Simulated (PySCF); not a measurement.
Input for PySCF:
```python
from pyscf import gto, scf, dft, solvent

mol = gto.Mole()
mol.atom = '''
    B     0.74876336    0.37080981   -0.20518023
    H     1.70884926   -0.24377183   -0.52030380
    C     0.80843910    1.11867143    1.21087965
    H     1.53244600    1.93048857    1.16183246
    H     1.12942402    0.46681741    2.02271045
    H    -0.14164119    1.56529380    1.50544390
    C    -0.03163579    1.13545533   -1.38140737
    H     0.56128551    1.99329240   -1.69488023
    H    -1.00331780    1.52807147   -1.07806736
    H    -0.18624471    0.52787035   -2.27448840
    S    -0.58996990   -1.31731841    0.22296149
    H    -1.65781279   -0.54197650    0.41382356
    H    -0.90810663   -1.52780070   -1.05438700
'''
mol.basis = '6-31g*'
mol.verbose = 4
mol.build()

mf = dft.RKS(mol)
mf.xc = 'm062x'
mf = mf.PCM()
mf.with_solvent.method = 'C-PCM'
mf.with_solvent.eps = 78.3553
mf.kernel()
mf.analyze()
```

### Question
What is the computed dipole moment (PySCF with M062X/6-31G*, C-PCM(water))?

### Answer
3.82 D

### Question
Give the total energy at the level M062X/6-31G*, C-PCM(water).

### Answer
-504.5531 Eh

### Question
Give the HOMO energy at the level M062X/6-31G*, C-PCM(water).

### Answer
-9.07 eV

### Question
What nuclear repulsion energy does M062X/6-31G*, C-PCM(water) give?

### Answer
159.2545 Eh

### Question
Predict the HOMO-LUMO gap from M062X/6-31G*, C-PCM(water).

### Answer
10.76 eV

### Question
Estimate the number of basis functions that M062X/6-31G*, C-PCM(water) returns for this input.

### Answer
78
